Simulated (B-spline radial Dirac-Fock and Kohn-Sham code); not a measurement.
## Magnetic form factor of the 3d shell of Es⁷³⁺

System: einsteinium as Es⁷³⁺ in the configuration [Ar] 3d8.

The run's input, task.json:

```json
{"items": [{
  "Z": 99,
  "q": 73,
  "cfg": [[1, 0, 2], [2, 0, 2], [2, 1, 6], [3, 0, 2], [3, 1, 6], [3, 2, 8]],
  "A": 252,
  "rrms": 5.8505,
  "do": ["scatter"],
  "s": [0.0, 0.05, 0.1, 0.15, 0.2, 0.25, 0.3, 0.35, 0.4, 0.45, 0.5, 0.6, 0.7, 0.8, 0.9, 1.0, 1.1, 1.2, 1.4, 1.6, 1.8, 2.0, 2.5, 3.0, 3.5, 4.0, 5.0, 6.0],
  "pz": [0, 0.1, 0.2, 0.3, 0.4, 0.5, 0.6, 0.8, 1.0, 1.2, 1.4, 1.6, 1.8, 2.0, 2.5, 3.0, 4.0, 5.0, 7.0, 10.0, 15.0, 20.0, 30.0, 40.0, 60.0, 100.0],
  "hv_scatter": [1000, 5000, 10000, 17479.3, 20000, 30000, 50000, 500000]
}]}
```

Command: `python xray_run.py task.json out`

The computed values come from a radial atomic solver: Dirac-Fock densities. ⟨j_K⟩ is the integral of the 3d radial density with the spherical Bessel function j_K(4πsr), s = sin θ/λ.

| s (Å⁻¹) | ⟨j0⟩ | ⟨j2⟩ | ⟨j4⟩ |
| --- | --- | --- | --- |
| 0 | 1.0000 | 0.0000 | 0.0000 |
| 0.05 | 0.9997 | 0.0001 | 0.0000 |
| 0.1 | 0.9988 | 0.0005 | 0.0000 |
| 0.15 | 0.9972 | 0.0011 | 0.0000 |
| 0.2 | 0.9950 | 0.0020 | 0.0000 |
| 0.25 | 0.9923 | 0.0031 | 0.0000 |
| 0.3 | 0.9889 | 0.0044 | 0.0000 |
| 0.35 | 0.9849 | 0.0060 | 0.0000 |
| 0.4 | 0.9803 | 0.0078 | 0.0000 |
| 0.45 | 0.9752 | 0.0099 | 0.0000 |
| 0.5 | 0.9695 | 0.0121 | 0.0001 |
| 0.6 | 0.9563 | 0.0173 | 0.0001 |
| 0.7 | 0.9410 | 0.0233 | 0.0002 |
| 0.8 | 0.9237 | 0.0300 | 0.0004 |
| 0.9 | 0.9044 | 0.0374 | 0.0006 |
| 1 | 0.8833 | 0.0454 | 0.0009 |
| 1.1 | 0.8606 | 0.0539 | 0.0013 |
| 1.2 | 0.8364 | 0.0629 | 0.0018 |
| 1.4 | 0.7842 | 0.0818 | 0.0032 |
| 1.6 | 0.7279 | 0.1015 | 0.0052 |

Radial moments of the shell: ⟨r²⟩ = 0.01684, ⟨r⁴⟩ = 0.0004775, ⟨r⁶⟩ = 2.048e-05 in powers of bohr.
